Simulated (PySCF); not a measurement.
Correlation energy of Bk⁺ (berkelium, charge +1)

[Rn] 5f8 7s1 7p1, one real determinant (an excited configuration). Calculation: PySCF 2.14, in cc-pVDZ-X2C; the spin-free X2C one-electron Hamiltonian (Gaussian nucleus). Frozen: [Xe] 4f14 5d10; 18 electrons correlated.

```csv
level,correlation energy (mhartree)
CCSD,-485.05
(T),-12.37
CCSD(T),-497.42
```

Diagnostics: T1 = 0.019, D1 = 0.1062, largest double amplitude 0.038.

Is a single reference adequate?

Yes, within this model without spin-orbit coupling: T1 lies below 0.03 and no double amplitude reaches 0.07.

The basis was made for the ground configuration and has no added diffuse functions, which can raise the energy of the promoted electron.

The reference is one real determinant that mixes LS terms of this configuration.
